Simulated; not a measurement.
One change: `[NH2][Al]1[CH2][O]1` becomes `N[BH][Al]1[CH2][O]1`.

PBE0-D4/def2-TZVP geometries, multiplicity 1. Each molecule was computed in one conformer, which needn't be the lowest.

```json
{"property": "HOMO energy (B3LYP/def2-TZVPP) / eV", "`[NH2][Al]1[CH2][O]1`": "-6.11"}
{"property": "HOMO–LUMO gap (PBE/def2-TZVPP) / eV", "`[NH2][Al]1[CH2][O]1`": "3.33"}
{"property": "HOMO energy (PBE/def2-TZVPP) / eV", "`[NH2][Al]1[CH2][O]1`": "-5.06"}
{"property": "zero-point energy (PBE0-D4/def2-TZVP) / kJ/mol", "`[NH2][Al]1[CH2][O]1`": "145.1"}
{"property": "LUMO energy (B3LYP/def2-TZVPP) / eV", "`[NH2][Al]1[CH2][O]1`": "-1.19"}
{"property": "HOMO–LUMO gap (B3LYP/def2-TZVPP) / eV", "`[NH2][Al]1[CH2][O]1`": "4.92"}
```

Problem. What does the change do to each property? (Estimate.)

Solution. Computed: 
| property | `N[BH][Al]1[CH2][O]1` | shift |
| --- | --- | --- |
| HOMO energy (B3LYP/def2-TZVPP) / eV | -5.70 | 0.41 |
| HOMO–LUMO gap (PBE/def2-TZVPP) / eV | 2.53 | -0.80 |
| HOMO energy (PBE/def2-TZVPP) / eV | -4.75 | 0.31 |
| zero-point energy (PBE0-D4/def2-TZVP) / kJ/mol | 184.7 | 39.6 |
| LUMO energy (B3LYP/def2-TZVPP) / eV | -1.60 | -0.41 |
| HOMO–LUMO gap (B3LYP/def2-TZVPP) / eV | 4.10 | -0.82 |

With PBE0 the HOMO rises by 0.41 eV and the LUMO falls by 0.52 eV, so the gap narrows by about 0.93 eV. PBE moves the HOMO by 0.31 eV and ωB97M-V by 0.49 eV. The zero-point energy changes by 39.6 kJ/mol with +6 modes.

B3LYP here is the variant with VWN-RPA as its local correlation; programs differ in this.

Positive LUMOs are unbound, so they and the gaps depend on the basis.

Wall-clock times of runs on species here (8 to 10 atoms): PBE0-D4/def2-TZVPP single point (2 runs), 2.9 to 4.6 s each; B97M-V/def2-TZVPP single point (2 runs), 9.5 to 16 s each; wB97M-V/def2-TZVPP single point (2 runs), 11 to 19 s each; PBE0-D4/def2-TZVP relaxation (2 runs), 30 s to 1.8 min each; PBE0-D4/def2-TZVP vibrational analysis (2 runs), 96 s to 3.8 min each. They ran on 2 threads of Arm Neoverse V1. The hosts were shared, so the times are rough. The program was a development build.
